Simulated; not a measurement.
Reaction (ligand exchange at the Si–N bond): `CN([SiH2]Cl)[SiH2]Cl` + `B[SeH]` → `B[Se][SiH2]Cl` + `CN[SiH2]Cl`

Program: an electronic-structure code. Geometries: PBE0-D4/def2-TZVP. ΔE: electronic, gas phase. CCSD(T)/CBS is the MP2 limit (def2-TZVPP, def2-QZVPP) plus CCSD(T) − MP2 in def2-TZVPP, frozen cores. DFT in def2-TZVPP. For Se outer-core shells are correlated without core-valence functions, which leaves a few kJ/mol of doubt a bond. Scalar relativity is left out up to krypton. Each species was taken in one conformer, which may not be the lowest.

| level | ΔE (kcal/mol) |
| --- | --- |
| r2SCAN-D4 | 1.8 |
| PBE0-D4 | 0.8 |
| ωB97M-V | 2.8 |
| PBE | -0.6 |
| PBE0 | -0.1 |
| HF/def2-TZVPP | 2.1 |
| SCS-MP2/def2-TZVPP | 3.3 |
| MP2/CBS(def2) | 1.7 |

(1) What does CCSD(T)/CBS give? (Best estimate.)

Largest T1 diagnostic among the species: 0.013.

Answers

(1) Computed: +2.3 kcal/mol. The listed levels differ from it by -0.5, -1.5, 0.5, -2.9, -2.4, -0.2, 1.0, -0.6 kcal/mol.

The D4 term adds +1.6 kcal/mol with B3LYP and +1.0 kcal/mol with PBE0; it sums over pairs of atoms, weighted by their polarisabilities, and B3LYP, whose exchange is more repulsive, gets the larger term. In def2-TZVPP, CCSD(T) changes the Hartree–Fock value by +1.4 kcal/mol (the triples alone add +0.1 kcal/mol) and MP2 changes it by +0.8 kcal/mol.

B3LYP here is the variant with VWN-RPA as its local correlation; programs differ in this.

CCSD(T)/CBS has its own doubt, a few kJ/mol and more with outer-core shells, so smaller differences from it don't rank the levels.

Wall-clock times of runs on species here (5 to 13 atoms): PBE0-D4/def2-TZVPP single point (4 runs), 1.2 to 3.6 s each on 2 to 4 threads, plus one NVIDIA H100 GPU for one of the runs; CCSD(T)/def2-QZVPP single point, 3.2 min on 2 threads. They ran on AMD EPYC 7R13 or Arm Neoverse V1 (where recorded). Some hosts and some GPUs were shared, and the program was a development build.
